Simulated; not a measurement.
Reactions of `[BH2][GaH][F]`.

Computed with an electronic-structure code on PBE0-D4/def2-TZVP structures; ΔE is electronic, products minus reactants. CCSD(T)/CBS is the MP2 limit (def2-TZVPP, def2-QZVPP) plus CCSD(T) − MP2 in def2-TZVPP, frozen cores. This one scheme is used for every species. Functionals use def2-TZVPP. For Ga, Se outer-core shells are correlated without core-valence functions, which leaves a few kJ/mol of doubt a bond. Scalar relativity is left out up to krypton. Each species was taken in one conformer, which may not be the lowest. Close contacts that the SMILES don't draw, and that count in the energies: H···Al 1.99 Å in `B[NH][AlH][Cl]`; Cl···B 2.13 Å in `BC(Cl)CC`.

| reaction | B2PLYP (kcal/mol) | ωB97M-V (kcal/mol) | MP2/CBS(def2) (kcal/mol) | r2SCAN-D4 (kcal/mol) |
| --- | --- | --- | --- | --- |
| `[BH2][GaH][F]` + `NCC[SiH2]F` → `[BH2][GaH][CH2][SiH2]F` + `NCF` | 22.6 | 20.1 | 22.5 | 19.1 |
| `[BH2][GaH][F]` + `[NH2][AlH2]` → `B[NH][AlH2]` + `[F][GaH2]` | -34.6 | -34.8 | -34.2 | -34.0 |
| `[BH2][GaH][F]` + `[NH2][AlH][Cl]` → `B[NH][AlH][Cl]` + `[F][GaH2]` | -31.9 | -33.4 | -32.7 | -34.0 |
| `[BH2][GaH][F]` + `C[SiH2][Al]([F])[F]` → `[BH2][GaH][SiH2]C` + `[F][Al]([F])[F]` | -17.8 | -18.0 | -21.4 | -18.9 |
| `[BH2][GaH][F]` + `CCC(O)Cl` → `BC(Cl)CC` + `[OH][GaH][F]` | -35.8 | -34.7 | -39.4 | -35.9 |
| `[BH2][GaH][F]` + `N[SiH2][SiH](O)F` → `[OH][GaH][F]` + `B[SiH](F)[SiH2]N` | 12.6 | 14.2 | 13.1 | 11.6 |
| `[BH2][GaH][F]` + `BS` → `BSB` + `[F][GaH2]` | -19.5 | -19.4 | -20.9 | -19.5 |
| `[BH2][GaH][F]` + `C#CCC#N` → `N#[C][GaH][F]` + `BCC#C` | -20.3 | -20.6 | -21.2 | -19.8 |
| `[BH2][GaH][F]` + `CC(O)[SeH]` → `BC(C)[SeH]` + `[OH][GaH][F]` | -38.6 | -37.2 | -41.5 | -37.7 |
| `[BH2][GaH][F]` + `OC#CCO` → `[BH2][Ga]([OH])[F]` + `CC#CO` | -40.5 | -38.6 | -43.2 | -39.3 |

Question: Give the CCSD(T)/CBS values in the same order. (An estimate is asked.)

Answer: The calculation gave: 21.6, -32.9, -31.6, -20.2, -35.7, 13.1, -18.8, -20.0, -38.1, -40.8 kcal/mol.

Largest T1 diagnostic: 0.015, for `BS`.

Wall-clock times of runs on species here (4 to 13 atoms): PBE0-D4/def2-TZVPP single point (27 runs), 0.35 to 5.5 s each on 2 to 4 threads; wB97M-V/def2-TZVPP single point (27 runs), 0.95 to 19 s each on 2 to 4 threads; CCSD(T)/def2-QZVPP single point (4 runs), 7 to 77 s each on 2 to 4 threads, plus one NVIDIA H100 GPU for one of the runs; PBE0-D4/def2-TZVP vibrational analysis (19 runs), 8 s to 2.9 min each on 2 to 4 threads. They ran on various AMD EPYC, Arm Neoverse and Intel Xeon processors (where recorded). Some hosts and some GPUs were shared with other jobs. The program was a development build.
